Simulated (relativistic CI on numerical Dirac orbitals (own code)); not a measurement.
Slater and spin-orbit integrals, Sg⁸²⁺

Calculated at this level of theory: Dirac-Coulomb-Breit CI, orbitals from a KLI potential per configuration, QED by a radiative potential, unscaled Slater integrals (own radial code, finite nucleus).

Slater integrals F^k, G^k are unscaled and averaged over j, outside the closed core [Ne]; ζ comes from projecting the Hamiltonian with its Breit term on Σ l·s of the shell.

- 3s2 3p6 3d6: F^2(3d,3d) = 930110, F^4(3d,3d) = 600530, ζ(3d) = 1.2329e+06 cm⁻¹; <r>(3d) = 0.1096, <r^2>(3d) = 0.01392 (bohr units).
- 3s2 3p5 3d7: ζ(3p) = 1.1012e+07, F^2(3d,3d) = 929470, F^4(3d,3d) = 600090, F^2(3p,3d) = 814830, G^1(3p,3d) = 871350, G^3(3p,3d) = 577480, ζ(3d) = 1.2274e+06 cm⁻¹; <r>(3p) = 0.1186, <r^2>(3p) = 0.01652, <r>(3d) = 0.1096, <r^2>(3d) = 0.01393 (bohr units).
- 3s2 3p4 3d8: F^2(3p,3p) = 796160, ζ(3p) = 1.1013e+07, F^2(3d,3d) = 928810, F^4(3d,3d) = 599640, F^2(3p,3d) = 814550, G^1(3p,3d) = 871430, G^3(3p,3d) = 577420, ζ(3d) = 1.222e+06 cm⁻¹; <r>(3p) = 0.1186, <r^2>(3p) = 0.01653, <r>(3d) = 0.1097, <r^2>(3d) = 0.01395 (bohr units).

(1) Give the Racah parameters of the d shell in 3s2 3p6 3d6.

Averages of the first 10 configurations, taken without configuration mixing, which lowers the lowest level and can move excited configurations by several eV; other configurations of the list can lie among them:

```tsv
Configuration	Parity	States	Average energy above the lowest level (eV)
3s2 3p6 3d6	even	210	626.3
3s2 3p5 3d7	odd	720	2096.8
3s2 3p4 3d8	even	675	3580.6
3s 3p6 3d7	even	240	3886.1
3p6 3d8	even	45	7164.2
3s 3p5 3d8	odd	540	5353.8
3s2 3p6 3d5 4s	even	504	4686.6
3s2 3p6 3d5 4p	odd	1512	5372.4
3s2 3p4 3d7 4s	even	3600	7613.8
3s2 3p6 3d5 4d	even	2520	5946.6
```

Results:

(1) B = F²/49 − 5F⁴/441 = 12173 cm⁻¹ and C = 35F⁴/441 = 47661 cm⁻¹.

Timing: the run behind this took 1.1 s of wall time on one thread (processor not recorded).
